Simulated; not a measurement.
Relaxation of Si(Ph)(OMe)3 (multiplicity 1). Method: PBE0/def2-SVP, unrestricted.

Input:
```yaml
crystal:
  periodic: [false, false, false]
  atoms:
    - { symbol: C, position_ang: [-1.0304, 1.4582, 2.4362] }
    - { symbol: O, position_ang: [-1.3934, 1.3972, 1.0878] }
    - { symbol: Si, position_ang: [-0.9073, 0.2243, 0.0479] }
    - { symbol: O, position_ang: [-1.5205, -1.2499, 0.4363] }
    - { symbol: C, position_ang: [-2.8565, -1.5659, 0.6043] }
    - { symbol: O, position_ang: [-1.6238, 0.8803, -1.2839] }
    - { symbol: C, position_ang: [-1.5363, 0.4054, -2.5904] }
    - { symbol: C, position_ang: [0.9298, -0.027, -0.1123] }
    - { symbol: C, position_ang: [1.5744, -1.2578, 0.1008] }
    - { symbol: C, position_ang: [2.9264, -1.3955, 0.0101] }
    - { symbol: C, position_ang: [3.6823, -0.2799, -0.3122] }
    - { symbol: C, position_ang: [3.1227, 0.964, -0.4828] }
    - { symbol: C, position_ang: [1.7054, 1.0603, -0.3815] }
    - { symbol: H, position_ang: [0.0278, 1.5291, 2.6195] }
    - { symbol: H, position_ang: [-1.5444, 2.2995, 2.8875] }
    - { symbol: H, position_ang: [-1.3844, 0.526, 2.9743] }
    - { symbol: H, position_ang: [-3.2843, -0.9995, 1.4374] }
    - { symbol: H, position_ang: [-2.9057, -2.5963, 0.8174] }
    - { symbol: H, position_ang: [-3.4616, -1.3277, -0.2821] }
    - { symbol: H, position_ang: [-1.9541, -0.5906, -2.6222] }
    - { symbol: H, position_ang: [-2.1638, 1.0094, -3.2523] }
    - { symbol: H, position_ang: [-0.5028, 0.4318, -2.9328] }
    - { symbol: H, position_ang: [0.9487, -2.0811, 0.3647] }
    - { symbol: H, position_ang: [3.4398, -2.3545, 0.1346] }
    - { symbol: H, position_ang: [4.8098, -0.3214, -0.4306] }
    - { symbol: H, position_ang: [3.6605, 1.856, -0.7285] }
    - { symbol: H, position_ang: [1.2418, 2.0055, -0.5473] }
basis:
  gaussian: { orbitals: def2-SVP }
hamiltonian:
  xc: pbe0
magnetization:
  spin_polarized: true
  initial_magnetization: 0
relax:
  f_tol: 0.004
  max_steps: 150
  escape_saddle: false
```

Output:

```
[...]
these checks for a lower state are left out or cut short: starts, cluster_reference, orbital_swaps, neighbouring_geometries, increment
integrals: 0.60 GiB planned
2855 factors; integrals over basis functions are off by at most 4.4e-4 eV
mean field: 3.60 GiB planned
mean field -23547.73936975 eV, -865.3634606073 hartree, gradient 2.4e-5 eV, S^2 0.000000; 0 other end points of the search recorded, 0 dependent functions left out
the calculation of the forces begins
reference -23547.73941170 eV, -865.3634621490 hartree; 53, 53 occupied and 203, 203 virtual orbitals, 2855 factors
relax step  13: F+E_penalty+E_count = -23547.73936975 eV  Δ(F+E_penalty+E_count) = -1.969e-5 eV  max|allowed force component| = 7.881e-3 eV/Å  Δτ_max = 0.0045 Å  (28 SCF iters, accepted)
these checks for a lower state are left out or cut short: starts, cluster_reference, orbital_swaps, neighbouring_geometries, increment
integrals: 0.60 GiB planned
2855 factors; integrals over basis functions are off by at most 4.4e-4 eV
mean field: 3.60 GiB planned
mean field evaluation 96: about -23547.7393 eV, gradient 1.1e-1 eV
mean field -23547.73938034 eV, -865.3634609963 hartree, gradient 8.3e-5 eV, S^2 0.000000; 0 other end points of the search recorded, 0 dependent functions left out
the calculation of the forces begins
reference -23547.73942228 eV, -865.3634625378 hartree; 53, 53 occupied and 203, 203 virtual orbitals, 2855 factors
relax step  14: F+E_penalty+E_count = -23547.73938034 eV  Δ(F+E_penalty+E_count) = -1.058e-5 eV  max|allowed force component| = 4.710e-3 eV/Å  Δτ_max = 0.0028 Å  (25 SCF iters, accepted)
these checks for a lower state are left out or cut short: starts, cluster_reference, orbital_swaps, neighbouring_geometries, increment
integrals: 0.60 GiB planned
2855 factors; integrals over basis functions are off by at most 4.4e-4 eV
mean field: 3.60 GiB planned
mean field -23547.73938852 eV, -865.3634612972 hartree, gradient 2.7e-5 eV, S^2 0.000000; 0 other end points of the search recorded, 0 dependent functions left out
the calculation of the forces begins
reference -23547.73943046 eV, -865.3634628383 hartree; 53, 53 occupied and 203, 203 virtual orbitals, 2855 factors
relax step  15: F+E_penalty+E_count = -23547.73938852 eV  Δ(F+E_penalty+E_count) = -8.188e-6 eV  max|allowed force component| = 7.853e-3 eV/Å  Δτ_max = 0.0045 Å  (28 SCF iters, accepted)
these checks for a lower state are left out or cut short: starts, cluster_reference, orbital_swaps, neighbouring_geometries, increment
integrals: 0.60 GiB planned
2855 factors; integrals over basis functions are off by at most 4.4e-4 eV
mean field: 3.61 GiB planned
mean field -23547.73939474 eV, -865.3634615256 hartree, gradient 1.0e-5 eV, S^2 0.000000; 0 other end points of the search recorded, 0 dependent functions left out
the calculation of the forces begins
reference -23547.73943666 eV, -865.3634630663 hartree; 53, 53 occupied and 203, 203 virtual orbitals, 2855 factors
relax step  16: F+E_penalty+E_count = -23547.73939474 eV  Δ(F+E_penalty+E_count) = -6.215e-6 eV  max|allowed force component| = 9.530e-3 eV/Å  Δτ_max = 0.0058 Å  (29 SCF iters, accepted)
these checks for a lower state are left out or cut short: starts, cluster_reference, orbital_swaps, neighbouring_geometries, increment
integrals: 0.60 GiB planned
2855 factors; integrals over basis functions are off by at most 4.4e-4 eV
mean field: 3.60 GiB planned
mean field -23547.73939905 eV, -865.3634616842 hartree, gradient 2.4e-5 eV, S^2 0.000000; 0 other end points of the search recorded, 0 dependent functions left out
the calculation of the forces begins
reference -23547.73944097 eV, -865.3634632247 hartree; 53, 53 occupied and 203, 203 virtual orbitals, 2855 factors
relax step  17: F+E_penalty+E_count = -23547.73939905 eV  Δ(F+E_penalty+E_count) = -4.315e-6 eV  max|allowed force component| = 6.420e-3 eV/Å  Δτ_max = 0.0047 Å  (28 SCF iters, accepted)
these checks for a lower state are left out or cut short: starts, cluster_reference, orbital_swaps, neighbouring_geometries, increment
integrals: 0.60 GiB planned
2855 factors; integrals over basis functions are off by at most 4.4e-4 eV
mean field: 3.61 GiB planned
mean field -23547.73940252 eV, -865.3634618115 hartree, gradient 2.4e-5 eV, S^2 0.000000; 0 other end points of the search recorded, 0 dependent functions left out
the calculation of the forces begins
reference -23547.73944443 eV, -865.3634633518 hartree; 53, 53 occupied and 203, 203 virtual orbitals, 2855 factors
relax step  18: F+E_penalty+E_count = -23547.73940252 eV  Δ(F+E_penalty+E_count) = -3.465e-6 eV  max|allowed force component| = 2.903e-3 eV/Å  Δτ_max = 0.0041 Å  (28 SCF iters, accepted)
these checks for a lower state are left out or cut short: starts, cluster_reference, orbital_swaps, neighbouring_geometries, increment
integrals: 0.60 GiB planned
2855 factors; integrals over basis functions are off by at most 4.4e-4 eV
mean field: 3.60 GiB planned
mean field evaluation 128: about -23547.7394 eV, gradient 2.3e-5 eV
mean field -23547.73940481 eV, -865.3634618956 hartree, gradient 2.3e-5 eV, S^2 0.000000; 0 other end points of the search recorded, 0 dependent functions left out
the calculation of the forces begins
reference -23547.73944672 eV, -865.3634634358 hartree; 53, 53 occupied and 203, 203 virtual orbitals, 2855 factors
relax step  19: F+E_penalty+E_count = -23547.73940481 eV  Δ(F+E_penalty+E_count) = -2.287e-6 eV  max|allowed force component| = 3.003e-3 eV/Å  Δτ_max = 0.0044 Å  (28 SCF iters, accepted)
integrals: 0.60 GiB planned
2855 factors; integrals over basis functions are off by at most 4.4e-4 eV
mean field: 3.60 GiB planned
mean field -23547.73940481 eV, -865.3634618956 hartree, gradient 2.3e-5 eV, S^2 0.000000; 1 other end points of the search recorded, 0 dependent functions left out
the calculation of the forces begins
reference -23547.73944672 eV, -865.3634634358 hartree; 53, 53 occupied and 203, 203 virtual orbitals, 2855 factors
Total energy: -23547.73944672 eV, -865.3634634358 hartree
Atom 0 at    -0.961643     1.420981     2.492424 Å, force    -0.000409    -0.001030    -0.001939 eV/Å
Atom 1 at    -1.397745     1.388112     1.162350 Å, force     0.001212     0.000314     0.000897 eV/Å
Atom 2 at    -0.965913     0.248269     0.048760 Å, force     0.001752     0.003003    -0.001115 eV/Å
Atom 3 at    -1.553396    -1.251978     0.438524 Å, force    -0.001147    -0.002840     0.001813 eV/Å
Atom 4 at    -2.911372    -1.557477     0.615198 Å, force     0.001566     0.000513    -0.000349 eV/Å
Atom 5 at    -1.660005     0.831689    -1.331274 Å, force     0.000206    -0.001081    -0.000720 eV/Å
Atom 6 at    -1.463052     0.312279    -2.616498 Å, force     0.000493    -0.000030     0.001877 eV/Å
Atom 7 at     0.877374     0.037409    -0.092305 Å, force    -0.002626     0.000238    -0.000103 eV/Å
Atom 8 at     1.495424    -1.211155     0.077957 Å, force    -0.000657    -0.000009     0.000226 eV/Å
Atom 9 at     2.878730    -1.344262    -0.034319 Å, force     0.001184    -0.000077    -0.001714 eV/Å
Atom 10 at     3.666487    -0.229236    -0.318848 Å, force    -0.000231    -0.000073     0.000499 eV/Å
Atom 11 at     3.069431     1.019837    -0.490310 Å, force    -0.001071    -0.000768    -0.002239 eV/Å
Atom 12 at     1.686332     1.150533    -0.377458 Å, force     0.001385     0.000943     0.002830 eV/Å
Atom 13 at     0.139517     1.477320     2.567465 Å, force    -0.000691     0.000142     0.000305 eV/Å
Atom 14 at    -1.382096     2.314555     2.978840 Å, force     0.000147    -0.000414     0.000004 eV/Å
Atom 15 at    -1.294589     0.534480     3.062095 Å, force     0.000305     0.000374    -0.000025 eV/Å
Atom 16 at    -3.328655    -1.063459     1.510206 Å, force    -0.000333     0.000288     0.000246 eV/Å
Atom 17 at    -3.017231    -2.645638     0.742808 Å, force    -0.000041    -0.000266    -0.000093 eV/Å
Atom 18 at    -3.519483    -1.249977    -0.253621 Å, force    -0.000449     0.000212    -0.000216 eV/Å
Atom 19 at    -1.857669    -0.715259    -2.715047 Å, force     0.000082     0.000394    -0.000286 eV/Å
Atom 20 at    -1.994320     0.950426    -3.339266 Å, force     0.000111    -0.000374    -0.000276 eV/Å
Atom 21 at    -0.394663     0.293066    -2.898314 Å, force    -0.000543     0.000319    -0.000233 eV/Å
Atom 22 at     0.877963    -2.084895     0.302323 Å, force     0.000012     0.000157    -0.000144 eV/Å
Atom 23 at     3.345632    -2.323388     0.100880 Å, force    -0.000237     0.000434     0.000538 eV/Å
Atom 24 at     4.751110    -0.333348    -0.407138 Å, force     0.000024    -0.000084     0.000295 eV/Å
Atom 25 at     3.684978     1.895258    -0.712874 Å, force     0.000112     0.000009     0.000776 eV/Å
Atom 26 at     1.228955     2.135757    -0.512658 Å, force    -0.000158    -0.000293    -0.000853 eV/Å
Dipole moment:     0.151854    -0.211628     0.025486 e Å
```

Vibrations at the relaxed geometry, end of the output:

```
Atom 22 at     0.877963    -2.084895     0.302323 Å, force     0.000065     0.000139    -0.000206 eV/Å
Atom 23 at     3.345632    -2.323388     0.100880 Å, force    -0.000245     0.000453     0.000542 eV/Å
Atom 24 at     4.751110    -0.333348    -0.407138 Å, force     0.000024    -0.000074     0.000298 eV/Å
Atom 25 at     3.684978     1.895258    -0.712874 Å, force     0.000108     0.000015     0.000775 eV/Å
Atom 26 at     1.228955     2.135757    -0.512658 Å, force    -0.000185    -0.000309    -0.000948 eV/Å
Dipole moment:     0.151848    -0.211641     0.025498 e Å
Vibrations: -10.16 27.31 43.80 62.25 65.08 66.83 67.51 82.46 90.05 123.69 159.92 173.24 257.56 271.88 292.07 345.28 382.27 406.57 480.29 500.07 629.22 667.38 725.84 766.29 767.17 839.69 846.03 882.01 955.13 1014.08 1015.02 1034.46 1059.37 1100.88 1155.05 1167.26 1168.28 1171.43 1180.49 1181.43 1181.62 1183.86 1197.42 1219.11 1224.09 1241.50 1323.85 1386.42 1468.47 1470.86 1472.70 1474.48 1475.08 1475.87 1476.42 1478.26 1478.95 1484.98 1522.71 1652.47 1677.98 3015.13 3016.96 3024.69 3093.94 3094.42 3106.04 3136.35 3136.53 3139.99 3189.97 3200.12 3209.97 3218.21 3225.18 cm⁻¹, zero-point energy 5.988388 eV
```

Outcome: the intended bonds are there, in a shape that is tetrahedral; not proven a minimum (small imaginary modes left: 10i cm⁻¹). No other multiplicity that converged ends lower. <S²> = 0.00. Bonds are judged by distance (1.2 times the sum of covalent radii, 1.32 for bridging hydrogen, 1.5 where pieces are held stiffly; atoms across a flat four-ring of two O, N, S or halogen bridges, and doubly bridged s-block atoms, are not joined).
